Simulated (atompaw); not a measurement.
**Ac (Z = 89): PAW (atompaw) pseudisation with PBE, scalar-relativistic reference atom.**

atompaw 4.2.0.5 input, output lines left out:

```
Ac 89
GGA-PBE scalarrelativistic loggrid 2001 logderivrange -5 5 251
7 7 6 5 0 0
7 0 1
7 1 1
6 2 1
5 3 0
0 0 0
c
c
c
c
c
v
v
c
c
c
c
v
v
c
c
c
v
c
v
3
3.00 2.45 2.35 2.40
n
n
y
1.55
n
y
0.45
n
bloechl sinc
bessel
```

All-electron outer shells of the reference configuration (PBE, scalar-relativistic, ld1.x):

| shell | level (eV) | outermost node (bohr) | outermost maximum (bohr) |
| --- | --- | --- | --- |
| 5p | -176.46 | 0.43 | 0.75 |
| 5d | -81.45 | 0.45 | 0.86 |
| 6s | -41.90 | 0.84 | 1.45 |
| 6p | -21.40 | 0.95 | 1.75 |
| 7s | -4.69 | 1.90 | 3.71 |
| 6d | -3.19 | 1.17 | 2.58 |
| 7p | -1.77 | 2.38 | 5.14 |
| 5f | -1.17 | 0.47 | 1.27 |

(1) Estimate the cutoffs (Ry, on a coarse ladder) from which the occupation-weighted sum of valence levels, in a spherical-Bessel basis at the reference potential, stays within 10 and 1 mRy of its value at 400 Ry.

(2) Does the potential have ghost states?

(3) Is the overlap operator S = 1 + Σ q|β⟩⟨β| positive definite (Bessel basis up to 400 Ry)?

Answers

(1) 12 Ry and 15 Ry. The cutoffs count occupied waves only; the empty 5f level needs 18 Ry at the loose tolerance.

(2) No extra level below or beside the all-electron valence levels (s, p, d, f tested).

(3) Yes: its lowest eigenvalue is 0.37 (s channel).

Cost: the atompaw run behind this took 11 s (wall time) on one thread (processor not recorded).
